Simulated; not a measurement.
Results of a calculation; reference values are marked as such.
All-electron atom: the bohrium ion Bh4+ in [Rn] 5f14 6d3. Code: a radial shooting solver on a logarithmic mesh with Libxc functionals. Model: scalar-relativistic Kohn-Sham, PW91, spin-polarised, spherical densities, finite nucleus; open shells are filled with parallel spins first (spin-orbit coupling, left out, can overturn this in heavy ions); Fermi nuclear charge, rms radius 5.97 fm (estimated from 0.836 A^(1/3) + 0.57 fm).

Local quantities along the radius. ELF = 1/(1 + alpha^2) is the electron localisation function; alpha = (tau - tau_W)/tau_unif compares the Pauli kinetic energy density with that of the uniform gas (summed over spins). tau is taken from the large components.

```
   r/bohr * ELF (the largest magnitude, 1, reaches the edge; | marks zero)
0.0008689 |                                                      *
 0.001011 |                                                      *
 0.001178 |                                                      *
 0.001371 |                                                      *
 0.001596 |                                                      *
 0.001858 |                                                      *
  0.00218 |                                                      *
 0.002538 |                                                      *
 0.002955 |                                                      *
  0.00344 |                                                      *
 0.004005 |                                                     *
 0.004662 |                                                     *
 0.005471 |                                                    *
 0.006369 |                                                  *
 0.007414 |                                               *
 0.008632 |                                         *
  0.01005 |                                *
   0.0117 |                       *
  0.01362 |                  *
  0.01598 |                  *
  0.01861 |                      *
  0.02166 |                             *
  0.02521 |                                    *
  0.02935 |                                        *
  0.03417 |                                        *
   0.0401 |                                    *
  0.04669 |                            *
  0.05435 |                    *
  0.06327 |                   *
  0.07366 |                         *
  0.08575 |                                 *
   0.1006 |                                     *
   0.1171 |                                  *
   0.1364 |                        *
   0.1588 |                 *
   0.1848 |                      *
   0.2152 |                                 *
   0.2525 |                                      *
    0.294 |                                  *
   0.3422 |                      *
   0.3984 |               *
   0.4638 |                       *
   0.5399 |                                 *
   0.6286 |                                  *
   0.7376 |                             *
   0.8587 |                         *
   0.9997 |                         *
    1.164 |                           *
    1.355 |                             *
    1.577 |                           *
    1.851 |                      *
    2.155 |               *
    2.508 |        *
     2.92 |   *
      3.4 |*
    3.958 *
    4.644 *
    5.407 *
```

On this mesh the ELF has minima near r = 0.016, 0.063, 0.16, 0.40, 1.00 bohr, which separate the shells, and maxima near 0.034 (0.75), 0.10 (0.70), 0.25 (0.71), 0.63 (0.64), 1.4 (0.54).

Self-consistent cycle (total energy in hartree, residual of the potential): 1: -41432.19836, 4e+01; 2: -41473.68122, 2e+01; 3: -41480.34166, 2e+00; 4: -41479.06714, 1e+00; 5: -41479.34824, 3e-01; 6: -41479.37327, 5e-02; 7: -41479.37517, 2e-02; 8: -41479.37524, 2e-03; 9: -41479.37525, 2e-04; 10: -41479.37525, 9e-05; 11: -41479.37525, 9e-06; 12: -41479.37525, 5e-07; 13: -41479.37525, 5e-08; 14: -41479.37525, 3e-08; 15: -41479.37525, 9e-09.

Run time: the calculation behind this needed 0.43 s of wall time on one thread (processor not recorded).
